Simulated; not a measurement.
A set of 12 reactions (substitution), with CCSD(T)/CBS values in kJ/mol:

```json
{"reaction": "`O[SiH2][SiH2]CF` + `[AlH2][SeH]` → `FC[Se][AlH2]` + `O[SiH2][SiH3]`", "ΔE": "16.6"}
{"reaction": "`C[CH](C)[SnH3]` + `CCBS` → `CCBSC` + `C[CH2][SnH3]`", "ΔE": "6.8"}
{"reaction": "`CC(C)(C)N` + `F[Si](S)(Cl)Cl` → `CS[Si](F)(Cl)Cl` + `CC(C)N`", "ΔE": "19.5"}
{"reaction": "`CC[Si]SC` + `C[NH][AlH][F]` → `C[N](C)[AlH][F]` + `CC[Si]S`", "ΔE": "14.9"}
{"reaction": "`BC(=C)C` + `C[O][Sn]([CH3])([F])[SH]` → `C[O][Sn]([CH3])([F])[S]C` + `BC=C`", "ΔE": "23.8"}
{"reaction": "`CC[CH2][SbH2]` + CH₃SH → `CCCSC` + `[SbH3]`", "ΔE": "17.2"}
{"reaction": "`CC/C=[CH]/[AlH2]` + `[CH3][SbH][OH]` → `CC[O][SbH][CH3]` + `C=[CH][AlH2]`", "ΔE": "56.1"}
{"reaction": "`CON` + `FC([SiH3])S` → `CSC(F)[SiH3]` + `NO`", "ΔE": "-37.9"}
{"reaction": "`COC(=S)[TeH]` + `[NH]=[W](=[NH])([OH])[Cl]` → `C[O][W](=[NH])(=[NH])[Cl]` + `OC(=S)[TeH]`", "ΔE": "9.3"}
{"reaction": "`CO[SiH](C)N` + `[OH][GaH][OH]` → `C[O][GaH][OH]` + `CO[SiH2]N`", "ΔE": "109.5"}
{"reaction": "`N#CCBr` + `BCO` → `BCOC#N` + `CBr`", "ΔE": "41.7"}
{"reaction": "`C[CH](C)[SnH3]` + `[NH2][InH][OH]` → `CC(C)[O][InH][NH2]` + `[SnH4]`", "ΔE": "48.0"}
```

Calculated with an electronic-structure code (gas phase, PBE0-D4/def2-TZVP geometries, no zero-point term in ΔE). CBS: MP2 limit from def2 TZ/QZ plus the TZ coupled-cluster correction, frozen cores. This one scheme is used for every species. Functionals use def2-TZVPP. def2 core potentials past Kr. For Br, Ga, In, Sb, Se, Sn, Te, W outer-core shells are correlated without core-valence functions, which leaves a few kJ/mol of doubt a bond. Scalar relativity is left out up to krypton. Each species was taken in one conformer, which may not be the lowest. Close contacts that the SMILES don't draw, and that count in the energies: Al···F 2.01 Å in `FC[Se][AlH2]`; O···B 1.68 Å in `BCO`.

(1) Give the mean, mean absolute and largest difference (level minus CCSD(T)/CBS, kJ/mol) for: PBE-D4, ωB97X-V, ωB97M-V, B2PLYP, r2SCAN, PBE0, MP2/def2-TZVPP, SCS-MP2/def2-TZVPP, CCSD/def2-TZVPP, CCSD(T)/def2-TZVPP, HF/def2-QZVPP, MP2/def2-QZVPP, SCS-MP2/def2-QZVPP, HF/CBS(def2). (An estimate is asked.)

The largest T1 diagnostic in the set is 0.020, for `[NH]=[W](=[NH])([OH])[Cl]` (customary mark 0.02).

CCSD(T)/CBS is a level of theory with its own doubt, and the functionals carry their triple-zeta basis error, so these figures describe this set and don't rank the functionals.

Results:

(1) The program gave:
```
             level  mean  mean absolute  largest
            PBE-D4  -2.1            4.2     -9.1
           ωB97X-V  -4.0            5.4    -14.8
           ωB97M-V  -2.3            3.2    -11.1
            B2PLYP  -2.7            4.7    -10.1
            r2SCAN  -2.2            4.5    -12.6
              PBE0  -1.9            5.5     -9.5
    MP2/def2-TZVPP   1.6            3.0      8.4
SCS-MP2/def2-TZVPP  -0.8            2.3     -5.8
   CCSD/def2-TZVPP  -1.3            4.2     -9.1
CCSD(T)/def2-TZVPP  -1.0            3.2     -8.0
     HF/def2-QZVPP  -8.3           12.9    -47.5
    MP2/def2-QZVPP   2.2            3.5      8.6
SCS-MP2/def2-QZVPP  -0.3            1.4     -3.3
      HF/CBS(def2)  -8.3           12.9    -47.6
```

Wall-clock times of runs on species here (4 to 16 atoms): PBE-D4/def2-TZVPP single point (47 runs), 0.4 to 7.5 s each on 2 to 4 threads, plus one NVIDIA H100 GPU for 6 of the runs; wB97X-V/def2-TZVPP single point (47 runs), 0.9 to 15 s each on 2 to 4 threads, plus one NVIDIA H100 GPU for 6 of the runs; wB97M-V/def2-TZVPP single point (47 runs), 1.1 to 24 s each on 2 to 4 threads, plus one NVIDIA H100 GPU for 6 of the runs; CCSD(T)/def2-QZVPP single point (11 runs), 3.9 to 30 s each on 2 to 4 threads, plus one NVIDIA H100 GPU for 9 of the runs; PBE0-D4/def2-TZVP relaxation (47 runs), 1.9 s to 2.6 min each on 2 to 4 threads, plus one NVIDIA H100 GPU for 8 of the runs; PBE0-D4/def2-TZVP vibrational analysis (34 runs), 3.5 s to 6.8 min each on 2 to 4 threads, plus one NVIDIA H100 GPU for 3 of the runs. They ran on various AMD EPYC, Arm Neoverse and Intel Xeon processors (where recorded). Some hosts and some GPUs were shared, and the program was a development build.
